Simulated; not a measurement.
`C/C(N)=C\[SiH3]` → `N/C=C/[SiH3]` + `[CH2]` (triplet) at 500 K and 1 bar (formal loss of a carbene).

Program: an electronic-structure code. Geometries: PBE0-D4/def2-TZVP. ΔE: electronic, gas phase. CCSD(T)/CBS adds triple-zeta CCSD(T) − MP2 to the extrapolated MP2 energy (def2 sets, frozen cores). This one scheme is used for every species. Double bonds are as drawn, so ΔE can hold a change between cis and trans. Triplets are unrestricted, without spin–orbit coupling. One conformer a species, not always the lowest.

```json
{"species": "`C/C(N)=C\\[SiH3]`", "CCSD(T)/CBS energy (Eh)": "-463.33913", "H − E (kJ/mol)": "347.5", "S (J/(mol·K))": "440.8"}
{"species": "`N/C=C/[SiH3]`", "CCSD(T)/CBS energy (Eh)": "-424.07389", "H − E (kJ/mol)": "264.8", "S (J/(mol·K))": "376.0"}
{"species": "`[CH2]` (triplet)", "CCSD(T)/CBS energy (Eh)": "-39.09499", "H − E (kJ/mol)": "62.7", "S (J/(mol·K))": "213.9"}
```

H − E and S are ideal-gas, rigid-rotor, harmonic terms from PBE0-D4/def2-TZVP, for one conformer and one mirror image of each species, with the whole ground term of open shells counted as degenerate. 1 Eh = 2625.50 kJ/mol, R = 8.31446 J/(mol·K).

**Question.** By hand: ΔE, ΔH, ΔS and ΔG.

**Answer.** ΔE = (-424.07389) + (-39.09499) − (-463.33913) = 0.17025 Eh = 447.0 kJ/mol. Δ(H − E) = 264.8 + 62.7 − 347.5 = -20.0, so ΔH = 427.0 kJ/mol. ΔS = 376.0 + 213.9 − 440.8 = 149.1 J/(mol·K). ΔG = 427.0 − 500 × (149.1)/1000 = 352.4 kJ/mol.

**Question.** By hand: the equilibrium constant, and the temperature at which ΔG would vanish if ΔH and ΔS stayed fixed.

**Answer.** log₁₀ K = −ΔG/(RT ln 10) = -36.8. ΔG = 0 at ΔH/ΔS = 2864 K, far beyond where these terms or the molecules hold.

The number of gas molecules changes by +1, which sets the sign of ΔS. A doubt of 5 kJ/mol in ΔE shifts log₁₀ K by 0.5 here. Other conformers and mirror images would add mixing entropy, several J/(mol·K) or more a flexible species. Modes under 60 cm⁻¹, often nearly free rotors, make the harmonic entropy too high. A triplet takes part, so the spin changes. These are equilibria of isolated gas molecules and say nothing of rates. Largest T1 diagnostic: 0.012 (customary marks: 0.02 for closed shells, 0.045 for open ones).

Wall-clock times of runs on species here (3 to 14 atoms): PBE0-D4/def2-TZVP relaxation (3 runs), 2.4 to 36 s each; PBE0-D4/def2-TZVP vibrational analysis (3 runs), 1.9 s to 4.8 min each. They ran on 2 to 4 threads of AMD EPYC 7R13 or Arm Neoverse V2 (where recorded). Some hosts were shared, so the times are rough. The program was a development build.
